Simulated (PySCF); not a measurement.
Compound: ethoxyacetic acid, C₄H₈O₃.
Cartesian coordinates in Å at the PBE0-D3(BJ)/def2-SVP level; atoms count from 1:
```xyz
15
C4H8O3 angstrom
C     -2.177    0.776   -0.528
C     -1.047   -0.116   -0.082
O     -0.083   -0.164   -1.105
C      1.041   -0.909   -0.800
C      2.039   -0.259    0.143
O      2.960   -0.851    0.639
O      1.813    1.042    0.338
H     -2.969    0.810    0.235
H     -1.811    1.799   -0.700
H     -2.612    0.405   -1.468
H     -1.416   -1.141    0.133
H     -0.600    0.271    0.854
H      0.802   -1.902   -0.370
H      1.588   -1.096   -1.739
H      2.512    1.349    0.936
```

Computed with PySCF at CAM-B3LYP/def2-SVPD, non-relativistic, on one gas-phase PBE0-D3(BJ)/def2-SVP geometry that isn't relaxed in the solvent. The solvent is an IEF-PCM continuum (cavity from Bondi-type radii × 1.2), and excitations are vertical TDDFT with non-equilibrium linear response and a frozen core. Only the electrostatic response of the medium enters.

Gas-phase singlets (H = HOMO, L = LUMO):

| state | E (eV) | λ (nm) | f | leading configuration |
| --- | --- | --- | --- | --- |
| S1 | 5.794 | 214 | 0.000 | H→L+1 58% |
| S2 | 7.201 | 172 | 0.047 | H→L 81% |
| S3 | 7.351 | 169 | 0.010 | H-1→L+1 48% |
| S4 | 7.825 | 158 | 0.020 | H→L+2 44% |
| S5 | 8.245 | 150 | 0.015 | H→L+3 68% |

Task: How does the list change in cyclohexane (ε = 2.017)?

Result: 
| state | E (eV) | λ (nm) | f | leading configuration | change by rank (eV) |
| --- | --- | --- | --- | --- | --- |
| S1 | 5.838 | 212 | 0.001 | H→L 40% | +0.044 |
| S2 | 7.271 | 171 | 0.035 | H→L 50% | +0.070 |
| S3 | 7.343 | 169 | 0.031 | H→L+1 44% | -0.008 |
| S4 | 7.905 | 157 | 0.030 | H→L+2 43% | +0.080 |
| S5 | 8.311 | 149 | 0.033 | H→L+3 66% | +0.066 |

Task: Give the list for methanol (ε = 32.61), n² = 1.77.

Result: 
| state | E (eV) | λ (nm) | f | leading configuration | change by rank (eV) |
| --- | --- | --- | --- | --- | --- |
| S1 | 5.909 | 210 | 0.001 | H→L 57% | +0.115 |
| S2 | 7.322 | 169 | 0.001 | H-1→L 41% | +0.121 |
| S3 | 7.436 | 167 | 0.050 | H→L+1 76% | +0.085 |
| S4 | 8.016 | 155 | 0.034 | H→L+2 47% | +0.191 |
| S5 | 8.379 | 148 | 0.104 | H-2→L 37% | +0.134 |

Task: The ground-state energy changes by -0.372 eV from gas to methanol. By how much does the total energy of gas-phase S2 change?

Result: E(S2) = E(S0) + excitation energy, so it changes by -0.372 + 0.235 = -0.137 eV: it is lowered less than the ground state, which is what a blue shift means. This is the vertical state, with the slow part of the continuum still set for S0.

Task: How do the frontier levels move from gas to methanol?

Result: 
| orbital | gas (eV) | solvent (eV) | change (eV) |
| --- | --- | --- | --- |
| LUMO+2 | 1.63 | 1.83 | +0.20 |
| LUMO+1 | 1.02 | 1.20 | +0.18 |
| LUMO | 0.91 | 1.04 | +0.13 |
| HOMO | -9.16 | -9.13 | +0.03 |
| HOMO-1 | -10.22 | -10.24 | -0.02 |
| HOMO-2 | -10.94 | -10.90 | +0.04 |
| HOMO-3 | -11.13 | -11.11 | +0.02 |

The HOMO–LUMO gap goes from 10.07 to 10.16 eV. Rows go by rank; for HOMO-3, HOMO-2, LUMO, LUMO+1 and LUMO+2 the atom shares or the degeneracy differ between the runs, so the row needn't follow one orbital.

Run times: 3 timed runs behind this (TDDFT CAM-B3LYP/def2-SVPD; inputs of 15 atoms) took 94 s to 2.1 min of wall time each, on one thread (processor not recorded).
